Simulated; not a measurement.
Problem. Name a neutral molecule of C, Si and H with size of the dipole moment (ωB97M-V/def2-TZVPP) between 0.40 and 0.70 D and size of the dipole moment (PBE/def2-TZVPP) between 0.55 and 0.85 D (PBE0-D4/def2-TZVP geometry).

Solution. `C=C=C[SiH2][SiH3]` (0.64 D, 0.61 D); `C#CC[SiH3]` (0.68 D, 0.71 D); `C=C=C[SiH3]` (0.58 D, 0.55 D); `C[SiH]1C=C1` (0.68 D, 0.68 D); `C1=C[SiH2]C1` (0.62 D, 0.69 D); `C#C/C=C\[SiH3]` (0.60 D, 0.63 D). Other molecules can fit too; these were computed, each in one conformer that needn't be the lowest.

Wall-clock times of runs on species here: PBE0-D4/def2-TZVP vibrational analysis (4 runs), 1.9 to 2.7 min each. They ran on 2 threads of various AMD EPYC and Arm Neoverse processors. Shared hosts; development build.
